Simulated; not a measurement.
Molecular dynamics of C2H8O2Si

The input (input.yaml):

```yaml
crystal:
  periodic: [false, false, false]
  atoms:
    - { symbol: Si, position_ang: [0.6633, 0.102, 1.1964] }
    - { symbol: O, position_ang: [-0.0446, -0.4494, -0.6567] }
    - { symbol: C, position_ang: [-0.3803, -1.7393, -1.1053] }
    - { symbol: O, position_ang: [-0.1145, 1.4173, 1.6115] }
    - { symbol: C, position_ang: [-0.2041, 1.8737, 0.252] }
    - { symbol: H, position_ang: [-0.295, 0.8172, -0.6429] }
    - { symbol: H, position_ang: [2.0671, 0.2786, 0.8618] }
    - { symbol: H, position_ang: [0.2686, -1.0433, 1.9883] }
    - { symbol: H, position_ang: [-1.2677, -2.1202, -0.5885] }
    - { symbol: H, position_ang: [-0.5898, -1.6765, -2.1764] }
    - { symbol: H, position_ang: [0.4513, -2.4303, -0.9477] }
    - { symbol: H, position_ang: [0.6029, 2.5723, 0.0417] }
    - { symbol: H, position_ang: [-1.1571, 2.398, 0.1659] }
magnetization:
  spin_polarized: true
basis:
  gaussian: { orbitals: STO-3G }
hamiltonian:
  xc: cam_b3lyp
  dispersion: d4
md:
  timestep: 0.5
  n_steps: 118
  ensemble: nve
  temperature: 100.0
  initial_velocities: maxwell_boltzmann
  seed: 352474
```

Run as:

```bash
$ dft run input.yaml --threads 1 --pin off --max-ram 2048MiB --backend cpu --events-out ev --progress --plain --runs-dir out
```

It starts from a rough guess of a transition structure, not a stationary point.

Output, in part (step lines, the closing report, with atoms numbered from 0):

```
md step     0: t =     0.00 fs  T =   100.0 K  F+E_penalty+E_count = -13995.85173101 eV  E_kin = 0.142186 eV  conserved = -13995.70954501 eV  (24 SCF iters)
md step     1: t =     0.50 fs  T =   100.6 K  F+E_penalty+E_count = -13995.85224903 eV  E_kin = 0.143005 eV  conserved = -13995.70924395 eV  (24 SCF iters)
md step     2: t =     1.00 fs  T =   132.7 K  F+E_penalty+E_count = -13995.89766350 eV  E_kin = 0.188653 eV  conserved = -13995.70901064 eV  (25 SCF iters)
md step     3: t =     1.50 fs  T =   198.7 K  F+E_penalty+E_count = -13995.99155883 eV  E_kin = 0.282534 eV  conserved = -13995.70902495 eV  (24 SCF iters)
md step     4: t =     2.00 fs  T =   298.3 K  F+E_penalty+E_count = -13996.13359864 eV  E_kin = 0.424121 eV  conserved = -13995.70947767 eV  (29 SCF iters)
md step     5: t =     2.50 fs  T =   426.4 K  F+E_penalty+E_count = -13996.31673474 eV  E_kin = 0.606215 eV  conserved = -13995.71051938 eV  (29 SCF iters)
[... lines left out ...]
Total energy: -13998.06736855 eV, -514.4194875632 hartree
Atom 0 at     0.553412    -0.106997     0.998466 Å, force    -0.225030    -0.583683    -2.620156 eV/Å
Atom 1 at     0.197516    -0.574978    -0.680877 Å, force     1.734067     4.068832     1.877284 eV/Å
Atom 2 at    -0.239347    -1.869188    -0.761276 Å, force    -1.030569    -3.215898    -0.303478 eV/Å
Atom 3 at    -0.120123     1.325745     1.256661 Å, force    -1.622675     2.345474     1.004309 eV/Å
Atom 4 at    -0.344915     2.585959     0.592461 Å, force     2.240976    -1.862620     3.256419 eV/Å
Atom 5 at    -0.880680     2.502698    -0.273636 Å, force    -1.901199    -0.549541    -3.906053 eV/Å
Atom 6 at     1.968192     0.046223     1.288712 Å, force     0.024114    -0.550926    -0.077287 eV/Å
Atom 7 at    -0.216658    -1.019478     1.823138 Å, force     0.502841    -0.006291     0.213883 eV/Å
Atom 8 at    -0.898539    -2.162645     0.094705 Å, force     0.072321    -0.352731    -0.371513 eV/Å
Atom 9 at    -0.832071    -1.997224    -1.703960 Å, force     0.266747    -0.112175     0.367967 eV/Å
Atom 10 at     0.621535    -2.588746    -0.795811 Å, force    -0.467586    -0.226836    -0.025342 eV/Å
Atom 11 at     0.574585     3.129223     0.416499 Å, force     0.972941     0.513365    -0.445279 eV/Å
Atom 12 at    -0.949615     3.215861     1.227060 Å, force    -0.566948     0.533029     1.029247 eV/Å
Dipole moment:     0.081176    -0.017500     0.097146 e Å
```

The steps, from the saved trajectory:

| time (fs) | T (K) | potential energy less start (eV) | conserved less start (meV/atom) |
| --- | --- | --- | --- |
| 0.0 | 100 | 0.000 | 0.00 |
| 1.5 | 199 | -0.140 | 0.04 |
| 3.0 | 572 | -0.673 | -0.21 |
| 4.5 | 906 | -1.156 | -0.80 |
| 6.0 | 823 | -1.025 | 0.20 |
| 7.5 | 1230 | -1.615 | -0.63 |
| 9.0 | 1536 | -2.051 | -0.70 |
| 10.5 | 1351 | -1.780 | -0.11 |
| 12.0 | 1282 | -1.680 | 0.01 |
| 13.5 | 1504 | -1.999 | -0.25 |
| 15.0 | 1677 | -2.254 | -0.92 |
| 16.5 | 1337 | -1.756 | 0.20 |
| 18.0 | 1523 | -2.033 | -0.72 |
| 19.5 | 1627 | -2.179 | -0.64 |
| 21.0 | 1334 | -1.756 | -0.05 |
| 22.5 | 1256 | -1.645 | -0.12 |
| 24.0 | 1368 | -1.807 | -0.35 |
| 25.5 | 1364 | -1.807 | -0.74 |
| 27.0 | 1090 | -1.404 | 0.33 |
| 28.5 | 1351 | -1.788 | -0.77 |
| 30.0 | 1403 | -1.858 | -0.39 |
| 31.5 | 1308 | -1.720 | -0.15 |
| 33.0 | 1363 | -1.798 | -0.22 |
| 34.5 | 1487 | -1.978 | -0.40 |
| 36.0 | 1437 | -1.911 | -0.75 |
| 37.5 | 1132 | -1.465 | 0.16 |
| 39.0 | 1200 | -1.575 | -0.86 |
| 40.5 | 991 | -1.269 | -0.15 |
| 42.0 | 875 | -1.105 | -0.22 |
| 43.5 | 904 | -1.146 | -0.19 |
| 45.0 | 1027 | -1.323 | -0.37 |
| 46.5 | 1053 | -1.361 | -0.49 |
| 48.0 | 1024 | -1.317 | -0.21 |
| 49.5 | 1078 | -1.400 | -0.69 |
| 51.0 | 895 | -1.131 | -0.09 |
| 52.5 | 894 | -1.132 | -0.32 |
| 54.0 | 948 | -1.207 | -0.13 |
| 55.5 | 1156 | -1.505 | -0.29 |
| 57.0 | 1372 | -1.814 | -0.42 |
| 58.5 | 1568 | -2.092 | -0.37 |

The run went to its last step. The conserved energy stayed within 1 meV per atom of its start (net change -0.65 meV per atom), so the integration is sound. The system heated up, since it started high on the potential surface and ran downhill. A run of 0.059 ps of so small a system gives no equilibrium averages. The orbitals stay closed-shell, which can raise the energy where a bond breaks towards radicals; this wasn't checked here. Limits of this set-up: minimal basis.

The step under study would form O2–H6, Si1–C5 and break Si1–O2, C5–H6. These pairs go: O2–H6 1.29 → 3.29 Å, Si1–C5 2.19 → 2.87 Å, Si1–O2 2.06 → 1.78 Å, C5–H6 1.39 → 1.02 Å. In the last frame they stand as before the step (other bonds may differ from the relaxed reactants and products). It ends as one piece, C2H8O2Si. Pairs count as bonded within 1.25 times the sum of covalent radii (0.12 Å more for H–H).

Last frame:

```xyz
13
Properties=species:S:1:pos:R:3
Si 0.553 -0.107 0.999
O 0.198 -0.575 -0.681
C -0.239 -1.869 -0.761
O -0.120 1.326 1.257
C -0.345 2.586 0.593
H -0.881 2.503 -0.274
H 1.968 0.046 1.289
H -0.217 -1.020 1.823
H -0.898 -2.163 0.095
H -0.832 -1.997 -1.704
H 0.622 -2.589 -0.796
H 0.575 3.129 0.416
H -0.950 3.216 1.227
```

Time of the run: 16 min on 1 thread of Intel(R) Xeon(R) Processor @ 2.50GHz (Skylake/Cascade Lake), with other jobs on the host, peak memory 0.17 GiB.
